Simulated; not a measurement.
Results of a calculation; reference values are marked as such.
Fractional charge and spin in the 7s shell of actinium: the spin-up occupation runs from 0 to 1 and the spin-down occupation from 0 to 1; the fullest corner is Ac+, [Rn] 7s(up 1, down 1). Code: a radial shooting solver on a logarithmic mesh with Libxc functionals. Model: scalar-relativistic Kohn-Sham, PBE, spin-polarised, spherical densities, point nucleus. Energy (eV) above the fullest corner. The planes named below are the two flat planes that join the four corners, with an edge along up + down = one added electron.

down \ up       0    0.25     0.5    0.75       1
0          29.466  24.521  19.926  15.674  11.759
0.25       24.521  19.974  15.765  11.891   8.346
0.5        19.926  15.765  11.933   8.431   5.250
0.75       15.674  11.891   8.431   5.292   2.470
1          11.759   8.346   5.250   2.470   0.000

Corners above the fullest one (they belong to Ac2+ and the next ion): (up 1, down 0) 11.759 eV, (up 0, down 1) 11.759 eV, (up 0, down 0) 29.466 eV. With half an added electron in each spin the energy lies 0.174 eV from the planes (fractional-spin error, the static-correlation error of a stretched bond), and with half an added electron in spin up alone -0.687 eV (fractional-charge error). For a frontier s shell over closed shells the exact functional lies on the planes.

Timing: 15 timed runs behind this took 0.28 to 0.32 s of wall time each (median 0.3 s), on one thread (processor not recorded).
